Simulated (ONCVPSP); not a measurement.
**Building the ONCV potential for iodine (PBE, scalar-relativistic).**

- Element: I (Z = 53)
- Generator: ONCVPSP 4.0.1
- Type: optimised norm-conserving Vanderbilt (ONCV)
- Functional: PBE
- Relativity: scalar-relativistic
- Frozen core: [Kr] 4d10
- Valence charge: 7
- Reference configuration: 5s1 5p6
- Partial waves: 5s: rc 1.70 bohr, ncon 5, nbas 9, qcut 3.3 1/bohr, 2 projectors, debl 3.4 Ha; 5p: rc 1.60 bohr, ncon 4, nbas 9, qcut 4.9 1/bohr, 1 projector; d scattering state at 0.07 Ha: rc 1.60 bohr, ncon 4, nbas 8, qcut 6.5 1/bohr, 1 projector
- Local potential: polynomial inside 1.30 bohr (lpopt 5, dvloc0 0 Ha)
- Core correction: Teter function, fcfact 2, rcfact 1.55

All-electron outer shells of the reference configuration (PBE, scalar-relativistic, ld1.x):

```csv
shell,level (eV),outermost node (bohr),outermost maximum (bohr)
4p,-128.93,0.37,0.72
4d,-51.59,0.35,0.78
5s,-18.13,0.88,1.70
5p,-7.62,0.96,2.02
```

Question: Does the generator finish with these settings?

Answer: No. ONCVPSP 4.0.1 stopped with "optimize: ERROR ps0norm > uunorm, code will stop": the continuity conditions at rc already need more norm inside rc than the all-electron wave has, so norm conservation cannot be met. It happened in the d channel.

Time and hardware: the ONCVPSP run behind this lasted 1.3 s of wall time on one thread (processor not recorded).
